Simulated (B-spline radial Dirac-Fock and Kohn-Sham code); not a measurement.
## How the binding energies of Lr³¹⁺ add up

System: lawrencium as Lr³¹⁺, [Xe] 4f14 5d4; nuclear rms radius 5.9465 fm (A = 266).

Input file task.json (cfg lists n, l and occupation; rrms is the nuclear radius in fm):

```json
{"items": [{
  "Z": 103,
  "q": 31,
  "cfg": [[1, 0, 2], [2, 0, 2], [2, 1, 6], [3, 0, 2], [3, 1, 6], [3, 2, 10], [4, 0, 2], [4, 1, 6], [4, 2, 10], [4, 3, 14], [5, 0, 2], [5, 1, 6], [5, 2, 4]],
  "A": 266,
  "rrms": 5.9465,
  "do": ["binding"]
}]}
```

Command: `python xray_run.py task.json out`

Calculated with a radial atomic solver, using relaxed Dirac-Fock hole states (ΔSCF) with Breit and QED corrections and a finite nucleus. No correlation. Energies are counted from the vacuum level.

All terms are in eV, carry their sign (relaxation lowers the binding energy) and add up to the binding energy; ⟨r⟩ is the mean radius of the orbital in the initial state.

| subshell | −ε (Koopmans) | relaxation | Gaunt | retardation | self-energy | vacuum polarisation | binding energy | ⟨r⟩ (bohr) |
| --- | --- | --- | --- | --- | --- | --- | --- | --- |
| K (1s) | 155115.4 | -101.33 | -797.19 | 77.88 | -550.58 | 164.81 | 153909.0 | 0.011 |
| L1 (2s) | 31263.3 | -54.33 | -104.15 | 8.57 | -98.00 | 28.97 | 31044.3 | 0.047 |
| L2 (2p1/2) | 30284.6 | -61.17 | -172.91 | 14.51 | -15.04 | 5.22 | 30055.2 | 0.037 |
| L3 (2p3/2) | 23448.3 | -52.31 | -101.93 | 25.94 | -9.12 | -0.79 | 23310.1 | 0.049 |
| M1 (3s) | 8939.1 | -25.76 | -22.22 | 1.98 | -23.03 | 6.93 | 8877.1 | 0.123 |
| M2 (3p1/2) | 8489.0 | -27.64 | -35.97 | 2.40 | -4.18 | 1.39 | 8425.0 | 0.115 |
| M3 (3p3/2) | 6851.2 | -23.07 | -20.77 | 5.54 | -2.57 | -0.25 | 6810.1 | 0.136 |
| M4 (3d3/2) | 6161.3 | -27.03 | -16.00 | 1.67 | 1.28 | -0.29 | 6120.9 | 0.117 |
| M5 (3d5/2) | 5856.2 | -25.61 | -11.47 | 1.82 | 0.55 | -0.26 | 5821.3 | 0.122 |
| N1 (4s) | 3115.7 | -7.68 | -5.91 | 0.56 | -6.46 | 1.96 | 3098.2 | 0.264 |
| N2 (4p1/2) | 2903.5 | -7.98 | -9.43 | 0.63 | -1.06 | 0.38 | 2886.1 | 0.261 |
| N3 (4p3/2) | 2442.5 | -6.04 | -5.07 | 1.49 | -0.64 | -0.09 | 2432.1 | 0.298 |
| N4 (4d3/2) | 2110.7 | -6.60 | -3.34 | 0.32 | 0.40 | -0.09 | 2101.4 | 0.291 |
| N5 (4d5/2) | 2029.3 | -6.07 | -2.18 | 0.38 | 0.21 | -0.09 | 2021.6 | 0.302 |
| N6 (4f5/2) | 1596.0 | -7.19 | -0.69 | -0.03 | 0.39 | -0.07 | 1588.4 | 0.281 |
| N7 (4f7/2) | 1573.0 | -6.90 | -0.14 | -0.02 | 0.31 | -0.07 | 1566.2 | 0.286 |
| O1 (5s) | 1367.6 | -1.15 | -1.87 | 0.18 | -1.99 | 0.60 | 1363.3 | 0.515 |
| O2 (5p1/2) | 1269.1 | -1.18 | -2.81 | 0.19 | -0.31 | 0.12 | 1265.1 | 0.523 |
| O3 (5p3/2) | 1127.8 | -0.84 | -1.54 | 0.47 | -0.18 | -0.03 | 1125.6 | 0.582 |
| O4,5 (5d) | 971.4 | -0.73 | -0.73 | 0.12 | 0.09 | -0.03 | 970.1 | 0.620 |

For the deepest level, K (1s), the Breit terms make up -0.467 % of the binding energy, QED -0.251 % and orbital relaxation -0.066 %.

Spin-orbit splittings: 2p 6745.2 eV, 3p 1614.9 eV, 3d 299.7 eV, 4p 453.9 eV, 4d 79.86 eV, 4f 22.22 eV, 5p 139.4 eV.

Going to the tabulated ground configuration of the next ion removes an electron from O4,5 (5d), computed at 970.1 eV. NIST lists 985 ± 4 eV as the ionisation energy of this species (theoretical), +14.93 eV from the computed value. Where a p, d or f shell is open in either ion the computed value averages over both j values and all terms, while the table refers to the lowest levels; that difference holds spin-orbit splitting (largest in heavy or highly charged ions), term energies where several electrons share open shells, and correlation, and it can reach 10 % or more.
